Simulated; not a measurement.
The numbers below are computed, except where a source is named.
All-electron atom: Ac+ in [Rn] 7s1 6d1 (not the ground configuration). Code: a radial shooting solver on a logarithmic mesh with Libxc functionals. Model: scalar-relativistic Kohn-Sham, exchange-only B88, spin-polarised, spherical densities, finite nucleus; open shells are filled with parallel spins first (spin-orbit coupling, left out, can overturn this in heavy ions); Fermi nuclear charge, rms radius 5.6697 fm.

Local quantities along the radius. ELF = 1/(1 + alpha^2) is the electron localisation function; alpha = (tau - tau_W)/tau_unif compares the Pauli kinetic energy density with that of the uniform gas (summed over spins); s = |grad rho|/(2 (3 pi^2)^(1/3) rho^(4/3)) is the reduced gradient; -r V(r) is the screened charge that the Kohn-Sham potential of spin up presents (atomic units). tau is taken from the large components.

r (bohr)	ELF	alpha	s	-r V(r)
0.001087	1.000	0.02224	0.8908	88.38
0.001509	0.999	0.02608	0.7755	88.11
0.002078	0.999	0.03211	0.6992	87.76
0.002885	0.998	0.04264	0.6531	87.25
0.004005	0.996	0.06217	0.6365	86.57
0.005559	0.990	0.1022	0.6488	85.65
0.007717	0.963	0.1948	0.6877	84.42
0.01071	0.844	0.4296	0.7352	82.81
0.01487	0.520	0.9616	0.7091	80.70
0.02048	0.335	1.409	0.4928	78.08
0.02843	0.509	0.9820	0.2894	74.72
0.03947	0.732	0.6044	0.3332	70.55
0.05479	0.638	0.7530	0.4622	65.46
0.07606	0.354	1.351	0.3681	59.43
0.1056	0.572	0.8655	0.2079	52.60
0.1466	0.681	0.6851	0.3929	45.07
0.2018	0.311	1.488	0.3816	37.27
0.2802	0.600	0.8172	0.1684	29.35
0.389	0.668	0.7054	0.4348	22.00
0.54	0.318	1.465	0.4919	15.93
0.7496	0.623	0.7783	0.3647	11.21
1.041	0.499	1.002	0.6184	7.516
1.444	0.408	1.205	0.5565	4.952
1.989	0.666	0.7087	0.7121	3.363
2.761	0.399	1.228	1.123	2.379
3.833	0.378	1.282	1.307	1.916
5.321	0.427	1.159	2.355	1.602
7.387	0.087	3.250	6.531	1.361
10.25	0.001	30.27	27.11	1.210

On this mesh the ELF has minima near r = 0.020, 0.076, 0.20, 0.54, 1.2, 3.3 bohr, which separate the shells, and maxima near 0.039 (0.73), 0.12 (0.69), 0.33 (0.72), 0.88 (0.65), 2.0 (0.67), 4.5 (0.46).

Self-consistent cycle (total energy in hartree, residual of the potential): 1: -25681.24023, 1e+01; 2: -25687.20169, 7e+00; 3: -25687.90265, 1e+00; 4: -25687.65374, 1e-01; 5: -25687.66627, 2e-01; 6: -25687.66829, 4e-02; 7: -25687.66859, 2e-03; 8: -25687.66861, 3e-04; 9: -25687.66861, 5e-05; 10: -25687.66861, 9e-06; 11: -25687.66861, 6e-07; 12: -25687.66861, 6e-08; 13: -25687.66861, 2e-08; 14: -25687.66861, 1e-08.

Time and hardware: the calculation behind this needed 0.39 s on one thread (processor not recorded).
